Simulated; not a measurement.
Reactions of Cl₂F₂Hf (`[F][Hf]([F])([Cl])[Cl]`).

Isolated molecules relaxed with PBE0-D4/def2-TZVP; ΔE leaves out vibrations. CCSD(T)/CBS is the MP2 limit (def2-TZVPP, def2-QZVPP) plus CCSD(T) − MP2 in def2-TZVPP, frozen cores. DFT in def2-TZVPP. B3LYP here is the variant with VWN-RPA as its local correlation; programs differ in this. def2 core potentials past Kr. For Br, Ga, Ge, Hf, In, Ti, Zr outer-core shells are correlated without core-valence functions, which leaves a few kJ/mol of doubt a bond. Scalar relativity is left out up to krypton. One conformer a species, not always the lowest.

```json
{"reaction": "`[F][Hf]([F])([Cl])[Cl]` + `[F][GaH][Cl]` → `[F][Hf]([F])([F])[Cl]` + `[Cl][GaH][Cl]`", "HF/CBS(def2) (eV)": "-0.49", "ωB97X-V (eV)": "-0.53", "B3LYP-D4 (eV)": "-0.53"}
{"reaction": "`[F][Hf]([F])([Cl])[Cl]` + `CC(=N)[SiH3]` → `[CH3][Hf]([F])([F])[Cl]` + `N=C([SiH3])Cl`", "HF/CBS(def2) (eV)": "2.24", "ωB97X-V (eV)": "2.02", "B3LYP-D4 (eV)": "1.95"}
{"reaction": "`[F][Hf]([F])([Cl])[Cl]` + `C[SiH](Cl)CN` → `[NH2][Hf]([F])([F])[Cl]` + `C[SiH](Cl)CCl`", "HF/CBS(def2) (eV)": "0.82", "ωB97X-V (eV)": "0.72", "B3LYP-D4 (eV)": "0.69"}
{"reaction": "`[F][Hf]([F])([Cl])[Cl]` + `CC(C)[NH][Zr]([Cl])([Cl])[Cl]` → `CC(C)[NH][Hf]([F])([Cl])[Cl]` + `[F][Zr]([Cl])([Cl])[Cl]`", "HF/CBS(def2) (eV)": "0.05", "ωB97X-V (eV)": "0.06", "B3LYP-D4 (eV)": "0.10"}
{"reaction": "`[F][Hf]([F])([Cl])[Cl]` + `[NH2][In]([Br])[Br]` → `[NH2][Hf]([F])([Cl])[Cl]` + `[F][In]([Br])[Br]`", "HF/CBS(def2) (eV)": "0.65", "ωB97X-V (eV)": "0.72", "B3LYP-D4 (eV)": "0.69"}
{"reaction": "`[F][Hf]([F])([Cl])[Cl]` + `C[SiH2][GeH2][OH]` → `[OH][Hf]([F])([Cl])[Cl]` + `C[SiH2][GeH2][F]`", "HF/CBS(def2) (eV)": "-0.09", "ωB97X-V (eV)": "0.00", "B3LYP-D4 (eV)": "0.00"}
{"reaction": "`[F][Hf]([F])([Cl])[Cl]` + `C#[C][GeH3]` → `C#[C][Hf]([F])([Cl])[Cl]` + `[F][GeH3]`", "HF/CBS(def2) (eV)": "1.03", "ωB97X-V (eV)": "1.18", "B3LYP-D4 (eV)": "1.11"}
{"reaction": "`[F][Hf]([F])([Cl])[Cl]` + `C#C[SiH](O)F` → `C#[C][Hf]([F])([Cl])[Cl]` + `O[SiH](F)F`", "HF/CBS(def2) (eV)": "0.18", "ωB97X-V (eV)": "0.37", "B3LYP-D4 (eV)": "0.33"}
{"reaction": "`[F][Hf]([F])([Cl])[Cl]` + `C=C[Si](N)(N)Br` → `[F][Hf]([F])([Cl])[Br]` + `C=C[Si](N)(N)Cl`", "HF/CBS(def2) (eV)": "-0.08", "ωB97X-V (eV)": "-0.04", "B3LYP-D4 (eV)": "-0.04"}
{"reaction": "`[F][Hf]([F])([Cl])[Cl]` + `CC1=CC(C(F)(F)F)=[O+][Ti-]([F])([F])([Cl])[O]1` → `[F][Hf]([Cl])([Cl])[Cl]` + `CC1=CC(C(F)(F)F)=[O+][Ti-]([F])([F])([F])[O]1`", "HF/CBS(def2) (eV)": "-0.14", "ωB97X-V (eV)": "-0.07", "B3LYP-D4 (eV)": "-0.01"}
```

Problem. Give the CCSD(T)/CBS values in the same order. (Estimate.)

Solution. Computed: -0.50, 2.00, 0.69, 0.10, 0.71, 0.00, 1.14, 0.24, -0.04, -0.03 eV.

Largest T1 diagnostic: 0.021, for `CC1=CC(C(F)(F)F)=[O+][Ti-]([F])([F])([Cl])[O]1`.

Wall-clock times of runs on species here (4 to 18 atoms): PBE0-D4/def2-TZVPP single point (30 runs), 1.6 to 11 s each on 2 to 11 threads, plus one NVIDIA H100 GPU for 6 of the runs; wB97X-V/def2-TZVPP single point (30 runs), 3.2 to 20 s each on 2 to 11 threads, plus one NVIDIA H100 GPU for 6 of the runs; PBE0-D4/def2-TZVP relaxation (30 runs), 8.5 s to 4 min each on 2 to 11 threads, plus one NVIDIA H100 GPU for 7 of the runs; PBE0-D4/def2-TZVP vibrational analysis (24 runs), 30 s to 7.3 min each on 2 to 4 threads, plus one NVIDIA H100 GPU for 3 of the runs. They ran on various AMD EPYC, Arm Neoverse and Intel Xeon processors (where recorded). Some hosts and some GPUs were shared, so the times are rough. The program was a development build.
